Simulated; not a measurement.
Values are calculated unless marked as measured or tabulated.
Species: Pt66+. Configuration: [Ne] 3s2. Code: a radial shooting solver on a logarithmic mesh with Libxc functionals. Model: Dirac Kohn-Sham, BLYP, spin-unpolarised, spherical densities, finite nucleus; Fermi nuclear charge, rms radius 5.427 fm.

Normalised radial functions P(r) = r R(r) (large component), r in bohr:

r	2p1/2	2p3/2	3s1/2
0.001362	0.1168	0.0234	0.4913
0.001511	0.1307	0.0284	0.5279
0.00169	0.1477	0.0349	0.5693
0.001875	0.1657	0.0423	0.6095
0.002081	0.1863	0.0513	0.6512
0.002327	0.2117	0.0630	0.6975
0.002582	0.2387	0.0761	0.7415
0.002888	0.2721	0.0932	0.7893
0.003205	0.3078	0.1124	0.8336
0.003556	0.3486	0.1354	0.8770
0.003977	0.3991	0.1651	0.9218
0.004413	0.4530	0.1981	0.9605
0.004936	0.5196	0.2407	0.9974
0.005477	0.5904	0.2878	1.0257
0.006078	0.6710	0.3433	1.0466
0.006798	0.7700	0.4139	1.0585
0.007543	0.8745	0.4910	1.0574
0.008437	1.0018	0.5882	1.0402
0.009362	1.1349	0.6930	1.0067
0.01039	1.2832	0.8135	0.9537
0.01162	1.4606	0.9621	0.8719
0.01289	1.6420	1.1188	0.7704
0.01442	1.8548	1.3086	0.6314
0.016	2.0675	1.5044	0.4735
0.01775	2.2926	1.7185	0.2879
0.01986	2.5451	1.9673	0.0585
0.02204	2.7842	2.2123	-0.1784
0.02445	3.0216	2.4660	-0.4326
0.02735	3.2665	2.7418	-0.7161
0.03035	3.4745	2.9917	-0.9766
0.03394	3.6653	3.2426	-1.2372
0.03766	3.8000	3.4465	-1.4425
0.04179	3.8823	3.6095	-1.5930
0.04674	3.9006	3.7250	-1.6708
0.05186	3.8438	3.7640	-1.6448
0.05801	3.6977	3.7216	-1.4932
0.06437	3.4832	3.5983	-1.2281
0.07142	3.1985	3.3940	-0.8440
0.07989	2.8267	3.0904	-0.3117
0.08864	2.4390	2.7446	0.2650
0.09915	2.0002	2.3254	0.9282
0.11	1.5974	1.9172	1.5297
0.1221	1.2212	1.5159	2.0607
0.1365	0.8662	1.1175	2.4932
0.1515	0.5953	0.7980	2.7220
0.1695	0.3716	0.5206	2.7580
0.188	0.2237	0.3276	2.6021
0.2086	0.1250	0.1919	2.2965
0.2334	0.0608	0.0987	1.8598
0.259	0.0283	0.0486	1.4196
0.2896	0.0111	0.0203	0.9744
0.3214	0.0041	0.0080	0.6308
0.3566	0.0013	0.0028	0.3736
0.3989	0.0003	0.0008	0.1909
0.4426	0.0001	0.0002	0.0920
0.495	0.0000	0.0000	0.0369
0.5493	0.0000	0.0000	0.0137

2p1/2: eigenvalue -18819.9 eV, 0 radial nodes, <r> = 0.0582 bohr, 90 % of the charge inside 0.0966 bohr. 2p3/2: eigenvalue -17035.7 eV, 0 radial nodes, <r> = 0.0663 bohr, 90 % of the charge inside 0.107 bohr. 3s1/2: eigenvalue -7923.7 eV, 2 radial nodes at r = 0.0204, 0.0846 bohr, <r> = 0.171 bohr, 90 % of the charge inside 0.249 bohr.

Cost: the run behind this needed 0.04 s of wall time on one thread (processor not recorded).
